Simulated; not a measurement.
Q: The table gives one normalised radial function P(r) = r R(r) (large component) of Np+ in [Rn] 5f4 6d1 7s1 (r in bohr). Calculated with a radial shooting solver on a logarithmic mesh with Libxc functionals: Dirac Kohn-Sham, LDA (Slater exchange, VWN5 correlation), spin-unpolarised, spherical densities, point nucleus; open shells fill j = l - 1/2 first.

| r | P |
|---|---|
| 0.001393 | 0.0000 |
| 0.001635 | 0.0001 |
| 0.001903 | 0.0001 |
| 0.002233 | 0.0002 |
| 0.002621 | 0.0002 |
| 0.003076 | 0.0004 |
| 0.003609 | 0.0006 |
| 0.004235 | 0.0009 |
| 0.004931 | 0.0014 |
| 0.005786 | 0.0022 |
| 0.00679 | 0.0035 |
| 0.007968 | 0.0053 |
| 0.009351 | 0.0082 |
| 0.01089 | 0.0121 |
| 0.01277 | 0.0183 |
| 0.01499 | 0.0273 |
| 0.01759 | 0.0403 |
| 0.02065 | 0.0587 |
| 0.02403 | 0.0827 |
| 0.0282 | 0.1164 |
| 0.0331 | 0.1603 |
| 0.03884 | 0.2151 |
| 0.04558 | 0.2798 |
| 0.05306 | 0.3468 |
| 0.06227 | 0.4155 |
| 0.07307 | 0.4696 |
| 0.08575 | 0.4912 |
| 0.1006 | 0.4601 |
| 0.1181 | 0.3584 |
| 0.1375 | 0.1897 |
| 0.1613 | -0.0521 |
| 0.1893 | -0.3227 |
| 0.2222 | -0.5600 |
| 0.2607 | -0.6901 |
| 0.3035 | -0.6576 |
| 0.3562 | -0.4354 |
| 0.418 | -0.0495 |
| 0.4905 | 0.4179 |
| 0.5756 | 0.8531 |
| 0.6701 | 1.1397 |
| 0.7864 | 1.2490 |
| 0.9229 | 1.1641 |
| 1.083 | 0.9438 |
| 1.271 | 0.6710 |
| 1.48 | 0.4297 |
| 1.736 | 0.2353 |
| 2.038 | 0.1113 |
| 2.391 | 0.0448 |
| 2.806 | 0.0150 |
| 3.293 | 0.0041 |
| 3.833 | 0.0010 |
| 4.498 | 0.0002 |
| 5.279 | 0.0000 |
| 6.195 | 0.0000 |
| 7.27 | 0.0000 |
| 8.463 | 0.0000 |
| 9.932 | 0.0000 |
| 11.65 | 0.0000 |

Which n and l does it have? It may be an empty orbital.

A: n = 5, l = 2: the number of nodes gives n - l - 1 = 2, the rise at small r points to l (this Dirac orbital starts as r^gamma with gamma = sqrt((l + 1)^2 - (Z/c)^2) = 2.92; the j = 5/2 orbital of l + 1 starts with the same power, but with a smaller coefficient, and then steepens), and the extent must fit the shell. The curve is that of 5d5/2; the two j differ most near the nucleus, where j = l - 1/2 has the larger amplitude, and in heavy atoms j = l - 1/2 is also the more compact. 5d5/2: eigenvalue -106.28 eV, 2 radial nodes at r = 0.156, 0.425 bohr, <r> = 0.875 bohr, 90 % of the charge inside 1.27 bohr.

The calculation behind this took 0.19 s of wall time on one thread (processor not recorded).
